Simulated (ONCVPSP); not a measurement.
PBE ONCV dataset for plutonium, fully relativistic all-electron reference.

ONCVPSP 4.0.1 input, shortened (lines: element, Z, core and valence counts, functional; n l f; lmax; l rc ep ncon nbas qcut; lloc lpopt rc5 dvloc0; l nproj debl; icmod fcfact rcfact), PBE, fully relativistic:

```
  Pu 94.00   13    4        4      upf
    1    0    2.00
    2    0    2.00
    2    1    6.00
    3    0    2.00
    3    1    6.00
    3    2   10.00
    4    0    2.00
    4    1    6.00
    4    2   10.00
    4    3   14.00
    5    0    2.00
    5    1    6.00
    5    2   10.00
    5    3    6.00
    6    0    2.00
    6    1    6.00
    7    0    1.50
    3
    0    2.60    0.00    5   10    4.80
    1    1.85    0.00    4    7    4.60
    2    2.40    0.26    4    7    4.20
    3    1.50    0.00    4    9   12.20
    4    5    1.05   -1.00
    0    2    1.60
    1    2    1.90
    2    2    1.00
    3    3    2.70
    0    0.00    0.00
```

Open shells are filled in proportion to 2j + 1.

In the d channel the program set the typed energies aside and used 0.050, 1.050 Ha (j = l + 1/2; the other j can differ).

All-electron outer shells of the reference configuration (PBE, scalar-relativistic, ld1.x):

```json
{"shell": "6s", "level (eV)": "-51.98", "outermost node (bohr)": "0.75", "outermost maximum (bohr)": "1.29"}
{"shell": "6p", "level (eV)": "-25.35", "outermost node (bohr)": "0.85", "outermost maximum (bohr)": "1.56"}
{"shell": "7s", "level (eV)": "-6.30", "outermost node (bohr)": "1.69", "outermost maximum (bohr)": "3.38"}
{"shell": "5f", "level (eV)": "-4.90", "outermost node (bohr)": "0.42", "outermost maximum (bohr)": "0.99"}
```

Calculated quality:

- Cutoffs needed: 53 Ha and 60 Ha (the cutoffs (Ha) at which the residual kinetic energy of the hardest occupied pseudo-wave falls to 1 and 0.1 mHa per electron)
- Ghost test: ghosts flagged at negative energy: s at -295.0 eV, p3/2 at -110.7 eV, p1/2 at -46.2 eV; GHOST(+) flagged for d5/2 at 10.0 eV, d3/2 at 20.1 eV; a true bound ghost makes a file unfit for plane-wave use
- Largest excitation error: -33 meV (all-electron minus pseudo) for 5f5 6s2 6p6 6d1 7s1, out of 4 test configurations

Generation and tests took about 16 s on one core of a shared server CPU.
